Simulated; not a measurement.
Reactions of CH6FPSi, SMILES `C[SiH](F)P`.

Isolated molecules relaxed with PBE0-D4/def2-TZVP; ΔE leaves out vibrations. CBS: MP2 limit from def2 TZ/QZ plus the TZ coupled-cluster correction, frozen cores. This one scheme is used for every species. DFT in def2-TZVPP. B3LYP here is the variant with VWN-RPA as its local correlation; programs differ in this. Elements past krypton have def2 core potentials. For Se, Sn outer-core shells are correlated without core-valence functions, which leaves a few kJ/mol of doubt a bond. Scalar relativity is left out up to krypton. One conformer a species, not always the lowest.

```
                                                                         reaction  ωB97X-V (kcal/mol)  B3LYP-D4 (kcal/mol)  HF/CBS(def2) (kcal/mol)  r2SCAN-D4 (kcal/mol)
                        `C[SiH](F)P` + `COC[SiH2]O` → `COC[SiH2]P` + `C[SiH](O)F`                -6.8                 -6.8                     -8.8                  -6.8
                             `C[SiH](F)P` + `O[SiH2]F` → `F[SiH2]OP` + `C[SiH2]F`                 7.7                  7.3                      1.4                  10.3
                                     `C[SiH](F)P` + H₂Se → `C[SiH](F)[SeH]` + PH₃               -11.6                -11.7                    -13.2                 -11.6
        `C[SiH](F)P` + `[NH2][SnH]([OH])[F]` → `C[O][SnH]([NH2])[F]` + `F[SiH2]P`                26.0                 25.7                     23.9                  27.5
                                       `C[SiH](F)P` + `PBS` → `PBSP` + `C[SiH2]F`                 4.7                  3.8                      2.5                   5.1
`C[SiH](F)P` + `[OH][Al]([OH])[O][SiH3]` → `F[SiH2]P` + `C[O][Al]([OH])[O][SiH3]`                25.6                 25.2                     22.3                  27.3
                                      `C[SiH](F)P` + `C=N` → `C[SiH](F)C=N` + PH₃                 5.9                  5.7                      5.2                   6.3
```

Question: Give the CCSD(T)/CBS values in the same order. (An estimate is asked.)

Answer: Computed: -7.2, 8.7, -12.3, 27.2, 4.2, 27.5, 6.3 kcal/mol.

Largest T1 diagnostic: 0.016, for `PBSP`.

Wall-clock times of runs on species here (3 to 14 atoms): PBE0-D4/def2-TZVPP single point (19 runs), 0.56 to 4.9 s each on 2 to 4 threads, plus one NVIDIA H100 GPU for one of the runs; PBE0-D4/def2-TZVP vibrational analysis (16 runs), 4.5 s to 3.3 min each on 2 to 4 threads, plus one NVIDIA H100 GPU for one of the runs. They ran on various AMD EPYC, Arm Neoverse and Intel Xeon processors (where recorded). Some hosts and some GPUs were shared, so the times are rough. The program was a development build.
